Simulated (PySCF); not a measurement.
# Radial density of Cm⁶⁸⁺ (curium, charge +68)

UHF, [Ar] 3d10, closed-shell 1S. All numbers are calculated (PySCF 2.14, the spin-free X2C one-electron Hamiltonian (Gaussian nucleus), in an uncontracted even-tempered set (17 s from 21 bohr⁻², ratio 2.5; 13 p from 28 bohr⁻², ratio 2.5; 7 d from 28 bohr⁻², ratio 2.5; 4 f from 110 bohr⁻², ratio 2.7; 3 g from 170 bohr⁻², ratio 2.7)).

| r (bohr) | 4πr²ρ (e/bohr) |
| --- | --- |
| 0.0117 | 129.8 |
| 0.0197 | 124.7 |
| 0.0332 | 177.2 |
| 0.0559 | 155.4 |
| 0.0940 | 146.2 |
| 0.158 | 110.1 |
| 0.266 | 7.746 |
| 0.447 | 0.02436 |

Densities and radii are taken from the X2C orbitals without a picture-change correction, which distorts them close to the nucleus.

Spin-orbit coupling, which splits the p, d and f shells strongly at this Z, is absent.
